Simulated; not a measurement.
C₆H₁₆Cl₂N₂Sn, SMILES `CC[N](C)[Sn]([Cl])([Cl])[N](C)CC`, 27 atoms. The species carries charge 0 and has multiplicity 1. Correlated methods include outer-core shells of Sn, which these sets cover unevenly. Sn: def2 effective core potential. Hardware: A = 11 threads of an AMD EPYC 7R13 on a shared host; B = 11 threads of an AMD EPYC 7R13 on a shared host and a whole NVIDIA H100 80 GB. Correlated methods freeze the cores.

**Question.** How many basis functions does each run have, and how long does it take? RKS PBE0-D4/def2-TZVPP energy [B]; RKS PBE0-D4/def2-QZVPP energy [B]; RKS PBE0-D4/def2-SVP energy [A]; RKS PBE0-D4/def2-TZVP relaxation (11 steps) [B]; RKS ωB97M-V/def2-QZVPP energy [B]; RKS ωB97M-V/def2-SVP energy [A]; RHF-CCSD(T)/def2-TZVPP energy [B]; RKS LC-ωPBE/def2-TZVPP energy [B]; RHF-MP2/def2-QZVPP energy [B]; direct RPA on PBE orbitals/def2-TZVPP energy [B]; RHF-CCSD(T)/def2-SVP energy [B]; RKS SPW92 (LDA)/def2-TZVPP energy [B]. (An estimate is asked.)

**Answer.** Computed: Other jobs shared the machine, so times are rough.

```tsv
level	job	functions	wall time	peak host memory (GiB)
RKS PBE0-D4/def2-SVP	energy [A]	254	4 s	1.8
RKS PBE0-D4/def2-TZVPP	energy [B]	606	7 s	1.2
RKS PBE0-D4/def2-QZVPP	energy [B]	1158	7.5 s	1.8
RKS SPW92 (LDA)/def2-TZVPP	energy [B]	606	9 s	1.2
direct RPA on PBE orbitals/def2-TZVPP	energy [B]	606	9 s	3.8
RHF-MP2/def2-QZVPP	energy [B]	1158	9 s	2
RKS LC-ωPBE/def2-TZVPP	energy [B]	606	10 s	1.8
RKS ωB97M-V/def2-SVP	energy [A]	254	10 s	2.2
RHF-CCSD(T)/def2-SVP	energy [B]	254	13 s	1.8
RKS ωB97M-V/def2-QZVPP	energy [B]	1158	14 s	2
RKS PBE0-D4/def2-TZVP	relaxation (11 steps) [B]	468	34 s	1.4
RHF-CCSD(T)/def2-TZVPP	energy [B]	606	100 s	3.6
```

LC-ωPBE has ω = 0.4 bohr⁻¹.
